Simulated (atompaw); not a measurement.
# Scattering properties, PAW (atompaw) potential for holmium (Ho)

Ho (Z = 67), PAW, made with atompaw 4.2.0.5 (LDA (PW92), scalar-relativistic). Core [Kr] 4d10, reference 4f11 5s2 5p6 5d0 6s2 6p0. Waves: 5s (bound); 6s (bound); 5p (bound); 6p (bound, empty); 5d (bound, empty); 5d channel at 1.55 Ry; 4f (bound); 4f channel at 0.5 Ry. Local part: vpsmatchnc scheme with l = 4 at 0.5 Ry, radius 2.75 bohr. Core correction: smooth core density matched at 2.95 bohr. Augmentation charge: besselshape compensation charge, radius 2.75 bohr; PAW radius 3.00 bohr; waves and projectors: bloechl.

The phase is arctan(r·u′/u) with u = r·R(r), unwrapped; energies in Ry, scanned from -6 to 5 Ry. A pole is an energy at which the radial function vanishes at the test radius. The pseudo phase is shifted by a multiple of π to meet the all-electron one at the reference energy, and phase errors are pseudo minus all-electron; the curves can meet again beyond the range given. Levels narrower than the energy grid can be missing from the lists of poles.

```
channel  radius (bohr)  reference energy (Ry)  poles, all-electron      poles, pseudo  unbroken range about the reference energy with phases within 0.05 rad  phase error 1 Ry above the reference energy (rad)
      s           3.01                  -0.29          -3.68, 1.99  -3.68, 1.66, 4.64                                                              below 1.8                                             -0.017
      p           3.01                  -0.09          -1.81, 3.27        -1.81, 3.04                                                              below 4.0                                             -0.016
      d           3.01                  -0.09                 0.63               0.63                                                        the whole range                                             -0.000
      f           3.01                  -0.25          -0.22, 3.32        -0.22, 3.75                                                              below 1.5                                             +0.000
```

Phases in the f channel:

```tsv
E (Ry)	all-electron	pseudo
-6.00	1.442	1.442
-5.76	1.440	1.440
-5.52	1.437	1.438
-5.28	1.435	1.435
-5.04	1.432	1.432
-4.80	1.429	1.429
-4.56	1.426	1.426
-4.32	1.422	1.423
-4.08	1.419	1.419
-3.84	1.415	1.415
-3.60	1.410	1.411
-3.36	1.406	1.406
-3.12	1.401	1.401
-2.88	1.395	1.395
-2.64	1.389	1.389
-2.40	1.382	1.383
-2.16	1.374	1.375
-1.92	1.365	1.366
-1.68	1.355	1.356
-1.44	1.343	1.344
-1.20	1.329	1.330
-0.96	1.311	1.312
-0.72	1.287	1.287
-0.48	1.240	1.241
-0.24	-1.375	-1.375
0.00	-1.865	-1.865
0.24	-1.929	-1.929
0.48	-1.996	-1.996
0.72	-2.091	-2.091
0.96	-2.245	-2.242
1.20	-2.530	-2.519
1.44	-3.077	-3.037
1.68	-3.749	-3.687
1.92	-4.165	-4.112
2.16	-4.378	-4.334
2.40	-4.501	-4.460
2.64	-4.580	-4.541
2.88	-4.636	-4.596
3.12	-4.681	-4.638
3.36	-4.718	-4.671
3.60	-4.752	-4.698
3.84	-4.784	-4.721
4.08	-4.818	-4.742
4.32	-4.856	-4.762
4.56	-4.902	-4.780
4.80	-4.965	-4.799
```

Cost: the atompaw run behind this needed 53 s of wall time on one thread (processor not recorded).
